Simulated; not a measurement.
A set of 12 reactions (group exchange), with CCSD(T)/CBS values in kJ/mol:

| reaction | ΔE |
| --- | --- |
| `O[SiH2][CH2][SnH3]` + `[AlH3]` → `[AlH2][SiH2][CH2][SnH3]` + H₂O | 68.2 |
| `C=[N][SbH2]` + `N#C[O][GaH2]` → `[GaH2][O][SbH2]` + `C=NC#N` | -36.9 |
| `CO[Si](C)(N)Cl` + SiH₄ → `CO[Si](N)([SiH3])Cl` + CH₄ | 10.3 |
| `C[Si](C)(Cl)C#N` + `C#C` → `C#C[Si](C)(C)Cl` + `C#N` | 2.2 |
| `[CH3][Sn]([F])([F])[Cl]` + `CC(C)I` → `[CH3][Sn]([F])([F])[I]` + `CC(C)Cl` | -7.6 |
| `[F][GeH]1[CH2][O]1` + BH₃ → `[BH2][GeH]1[CH2][O]1` + H–F | 26.4 |
| `[AlH2][SiH2][SiH2][SiH3]` + `C=CF` → `F/C=[CH]/[AlH2]` + `[SiH3][SiH2][SiH3]` | -1.6 |
| `[AlH2][SiH2][SiH3]` + `CB[SiH2][AlH2]` → `[AlH2][SiH2]BC[SiH3]` + `[AlH2][SiH3]` | -3.9 |
| `C[SiH](Cl)I` + `CF` → `C[SiH](I)CF` + HCl | 112.8 |
| `[GeH3][SiH2][GeH2][SiH2][GeH3]` + `[SiH3][SiH3]` → `[SiH3][SiH2][SiH2][GeH2][SiH2][GeH3]` + GeH₄ | 7.6 |
| `C[Te]/C=C/F` + `FC[SiH2][SiH3]` → `C[Te][SiH2][SiH3]` + `F/C=C\CF` | -89.1 |
| `[OH][GeH2][CH2][SiH](O)Cl` + `C#CC` → `CC#[C][GeH2][OH]` + `C[SiH](O)Cl` | -9.1 |

Computed with an electronic-structure code on PBE0-D4/def2-TZVP structures; ΔE is electronic, products minus reactants. CCSD(T)/CBS adds triple-zeta CCSD(T) − MP2 to the extrapolated MP2 energy (def2 sets, frozen cores). This one scheme is used for every species. Double bonds are as drawn, so ΔE can hold a change between cis and trans. Functionals use def2-TZVPP. B3LYP here is the variant with VWN-RPA as its local correlation; programs differ in this. def2 core potentials past Kr. For Ga, Ge, I, Sb, Sn, Te outer-core shells are correlated without core-valence functions, which leaves a few kJ/mol of doubt a bond. Scalar relativity is left out up to krypton. Each species was taken in one conformer, which may not be the lowest. Close contacts that the SMILES don't draw, and that count in the energies: H···Al 1.96 Å in `[AlH2][SiH2][CH2][SnH3]`; H···Al 2.01 Å in `[AlH2][SiH2][SiH2][SiH3]`.

(1) Give the mean, mean absolute and largest difference (level minus CCSD(T)/CBS, kJ/mol) for: PBE-D4, B3LYP-D4, ωB97X-V, PBE, r2SCAN, HF/def2-TZVPP, MP2/def2-TZVPP, SCS-MP2/def2-TZVPP, CCSD/def2-TZVPP, CCSD(T)/def2-TZVPP, HF/def2-QZVPP, MP2/def2-QZVPP, MP2/CBS(def2), CCSD/CBS(def2). (Best estimate.)

The largest T1 diagnostic in the set is 0.018, for `[BH2][GeH]1[CH2][O]1` (customary mark 0.02).

CCSD(T)/CBS is a level of theory with its own doubt, and the functionals carry their triple-zeta basis error, so these figures describe this set and don't rank the functionals.

## Answers

(1) Computed: 
```csv
level,mean,mean absolute,largest
PBE-D4,-3.0,8.5,-23.9
B3LYP-D4,0.7,3.4,9.4
ωB97X-V,2.4,4.7,22.2
PBE,-2.1,7.7,-19.1
r2SCAN,0.1,2.8,7.0
HF/def2-TZVPP,6.4,17.9,50.2
MP2/def2-TZVPP,1.3,5.2,10.9
SCS-MP2/def2-TZVPP,2.7,8.0,19.7
CCSD/def2-TZVPP,2.2,4.9,13.1
CCSD(T)/def2-TZVPP,1.2,3.1,6.7
HF/def2-QZVPP,6.6,18.3,53.3
MP2/def2-QZVPP,0.7,4.1,9.1
MP2/CBS(def2),0.1,3.3,-7.5
CCSD/CBS(def2),1.0,2.5,6.6
```

Wall times of runs on species here (2 to 20 atoms): PBE-D4/def2-TZVPP single point (48 runs), 0.2 to 5.5 s each on 2 to 6 threads, plus one NVIDIA H100 GPU for 6 of the runs; B3LYP-D4/def2-TZVPP single point (48 runs), 0.25 to 8.5 s each on 2 to 6 threads, plus one NVIDIA H100 GPU for 6 of the runs; CCSD(T)/def2-QZVPP single point (12 runs), 0.75 to 33 s each on 2 threads, plus one NVIDIA H100 GPU for one of the runs; MP2/def2-QZVPP single point (35 runs), 2.4 to 39 s each on 2 to 6 threads, plus one NVIDIA H100 GPU for 8 of the runs; PBE0-D4/def2-TZVP relaxation (48 runs), 0.65 s to 2 min each on 2 to 6 threads, plus one NVIDIA H100 GPU for 8 of the runs; PBE0-D4/def2-TZVP vibrational analysis (33 runs), 0.8 s to 4.4 min each on 2 to 4 threads. They ran on various AMD EPYC, Arm Neoverse and Intel Xeon processors (where recorded). Some hosts and some GPUs were shared, and the program was a development build.
